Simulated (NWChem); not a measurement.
```json
[
 {"": "A", "SMILES": "N[Si][SiH3]", "formula": "Si2NH5, singlet", "geometry optimised at": "PBE-D3(BJ)/def2-SVP"},
 {"": "B", "SMILES": "F[C@H]1N=C[Si@@H]1F", "formula": "C2H3F2NSi", "geometry optimised at": "PBE-D3(BJ)/def2-SVP"},
 {"": "C", "SMILES": "CN[Si@H](N)F", "formula": "CH7FN2Si", "geometry optimised at": "B3LYP/6-31G* (spherical d)"},
 {"": "D", "SMILES": "F/C=C(/Br)Cl", "formula": "C2HBrClF", "geometry optimised at": "PBE0/def2-SVP"}
]
```

Problem. Rank by vertical ionisation energy (ΔSCF), lowest first, as NWChem gives it at B3LYP/6-31G*. Flexible species stand in one conformer each, which need not be the lowest.

Solution. A (8.09 eV), C (9.01 eV), D (9.28 eV), B (9.59 eV)
